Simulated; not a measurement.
Results of a calculation; reference values are marked as such.
Species: Cf75+. Configuration: [Ar] 3d5. Code: a radial shooting solver on a logarithmic mesh with Libxc functionals. Model: scalar-relativistic Kohn-Sham, PBE, spin-polarised, spherical densities, finite nucleus; open shells are filled with parallel spins first (spin-orbit coupling, left out, can overturn this in heavy ions); Fermi nuclear charge, rms radius 5.84 fm (estimated from 0.836 A^(1/3) + 0.57 fm).

Normalised radial functions P(r) = r R(r), r in bohr:

```
   r/bohr * 3p down, o 3d up (the largest magnitude, 3, reaches the edge; | marks zero, & curves that meet)
0.0005693                             &
0.0007903                             &
 0.001088                             &
 0.001499                             &
 0.002064                             o*
 0.002842                             o*
 0.003946                             o *
 0.005434                             o  *
 0.007483                             o    *
  0.01031                             |o      *
  0.01419                             |o         *
  0.01954                             |  o           *
  0.02713                             |    o           *
  0.03736                             |         o   *
  0.05145                             |     *         o
  0.07085                    *        |                      o
  0.09758      *                      |                          o
   0.1355  *                          |                       o
   0.1865           *                 |             o
   0.2569                      *      |    o
   0.3538                            *|o
```

3p down: eigenvalue -10637.4 eV, 1 radial node at r = 0.0588 bohr, <r> = 0.133 bohr, 90 % of the charge inside 0.199 bohr. 3d up: eigenvalue -9724.9 eV, 0 radial nodes, <r> = 0.120 bohr, 90 % of the charge inside 0.183 bohr.

Timing: the calculation behind this needed 0.13 s on one thread (processor not recorded).
